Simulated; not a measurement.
Reaction (redistribution): `C[Si](C)(F)[SeH]` + `O=CBF` → `C[Si](C)(F)BF` + `O=C[SeH]`

Gas-phase electronic energies from the program, PBE0-D4/def2-TZVP geometries. CCSD(T)/CBS is the MP2 limit (def2-TZVPP, def2-QZVPP) plus CCSD(T) − MP2 in def2-TZVPP, frozen cores. Functionals use def2-TZVPP. For Se outer-core shells are correlated without core-valence functions, which leaves a few kJ/mol of doubt a bond. Scalar relativity is left out up to krypton. Each species was taken in one conformer, which may not be the lowest.

`C[Si](C)(F)[SeH]`:

Cartesian coordinates in Å:
```
C -1.124 -1.054 0.556
Si 0.508 -0.326 0.061
C 0.554 1.518 0.247
F 1.650 -0.960 0.993
Se 1.131 -0.983 -2.040
H -1.921 -0.692 -0.098
H -1.373 -0.776 1.584
H -1.096 -2.143 0.485
H 0.312 1.806 1.274
H 1.544 1.905 -0.001
H -0.173 1.990 -0.419
H -0.011 -0.285 -2.644
```

`O=CBF`:

Cartesian coordinates in Å:
```
O 0.715 1.208 -1.100
C 0.318 0.750 -0.055
B -0.302 -0.727 0.021
F -0.713 -1.158 1.194
H 0.383 1.362 0.876
H -0.400 -1.434 -0.936
```

`C[Si](C)(F)BF`:

Cartesian coordinates in Å:
```
C 0.679 -0.358 1.556
Si 0.400 -0.041 -0.261
C -0.483 1.580 -0.530
F 1.848 0.067 -0.967
B -0.607 -1.586 -1.136
F -1.831 -1.861 -0.702
H 1.220 0.474 2.014
H 1.257 -1.270 1.719
H -0.278 -0.468 2.075
H -0.588 1.807 -1.593
H 0.066 2.400 -0.060
H -1.484 1.545 -0.091
H -0.199 -2.289 -2.024
```

`O=C[SeH]`:

Cartesian coordinates in Å:
```
O -1.036 -0.931 -1.106
C -0.224 -0.273 -0.540
Se -0.318 0.119 1.345
H 0.658 0.176 -1.031
H 0.920 0.909 1.332
```

```json
{"level": "r2SCAN-D4", "ΔE (kJ/mol)": "77.9"}
{"level": "PBE0-D4", "ΔE (kJ/mol)": "83.9"}
{"level": "ωB97X-V", "ΔE (kJ/mol)": "91.9"}
{"level": "ωB97M-V", "ΔE (kJ/mol)": "98.3"}
{"level": "PBE", "ΔE (kJ/mol)": "66.1"}
{"level": "MP2/def2-TZVPP", "ΔE (kJ/mol)": "99.2"}
{"level": "SCS-MP2/def2-TZVPP", "ΔE (kJ/mol)": "98.4"}
{"level": "MP2/def2-QZVPP", "ΔE (kJ/mol)": "101.7"}
```

What does CCSD(T)/CBS give? (Estimate.)

The program gave: +98.7 kJ/mol. The listed levels differ from it by -20.8, -14.8, -6.8, -0.4, -32.6, 0.5, -0.3, 3.0 kJ/mol.

Largest T1 diagnostic among the species: 0.015.

In def2-TZVPP, CCSD(T) changes the Hartree–Fock value by −16.0 kJ/mol (the triples alone add −4.1 kJ/mol) and MP2 changes it by −11.1 kJ/mol. From PBE to PBE0 (25 % exact exchange), in def2-TZVPP and without D4, ΔE moves by +15.9 kJ/mol.

CCSD(T)/CBS has its own doubt, a few kJ/mol and more with outer-core shells, so smaller differences from it don't rank the levels.

Wall-clock times of runs on species here (5 to 13 atoms): r2SCAN-D4/def2-TZVPP single point (4 runs), 1.9 to 4.9 s each on 2 threads, plus one NVIDIA H100 GPU for 2 of the runs; wB97X-V/def2-TZVPP single point (4 runs), 3 to 8.5 s each on 2 threads, plus one NVIDIA H100 GPU for 2 of the runs; MP2/def2-QZVPP single point (4 runs), 4.8 to 16 s each on 2 threads, plus one NVIDIA H100 GPU for 2 of the runs; PBE0-D4/def2-TZVP vibrational analysis (3 runs), 32 s to 2.4 min each on 2 threads, plus one NVIDIA H100 GPU for one of the runs. They ran on various AMD EPYC, Arm Neoverse and Intel Xeon processors. The hosts and some GPUs were shared with other jobs. The program was a development build.
